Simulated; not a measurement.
Mt I, configuration [Rn] 5f14 6d7 7s2 (a chosen configuration; the ground configuration is not known). All-electron calculation, scalar-relativistic Kohn-Sham, LDA (Slater exchange, Perdew-Wang correlation), spin-polarised, spherical densities, finite nucleus; open shells are filled with parallel spins first (spin-orbit coupling, left out, can overturn this in heavy ions); Fermi nuclear charge, rms radius 6.02 fm (estimated from 0.836 A^(1/3) + 0.57 fm). Program: a radial shooting solver on a logarithmic mesh with Libxc functionals.

Normalised radial functions P(r) = r R(r), r in bohr:

```
   r/bohr * 5f up (the largest magnitude, 1.25, reaches the edge; | marks zero)
 0.001622                             *
 0.002216                             *
 0.003027                             *
 0.004135                             *
 0.005649                             *
  0.00778                             *
  0.01063                             *
  0.01452                             *
  0.01984                             *
   0.0271                             *
  0.03702                             |*
  0.05099                             | *
  0.06965                             |   *
  0.09516                             |       *
     0.13                             |            *
   0.1776                             |              *
   0.2426                             |          *
   0.3341                          *  |
   0.4565          *                  |
   0.6236  *                          |
    0.852      *                      |
    1.164               *             |
    1.603                       *     |
     2.19                           * |
    2.992                             *
    4.087                             *
    5.583                             *
    7.628                             *
```

5f up: eigenvalue -50.191 eV, 1 radial node at r = 0.315 bohr, <r> = 0.777 bohr, 90 % of the charge inside 1.18 bohr.

Cost: the calculation behind this took 0.35 s of wall time on one thread (processor not recorded).
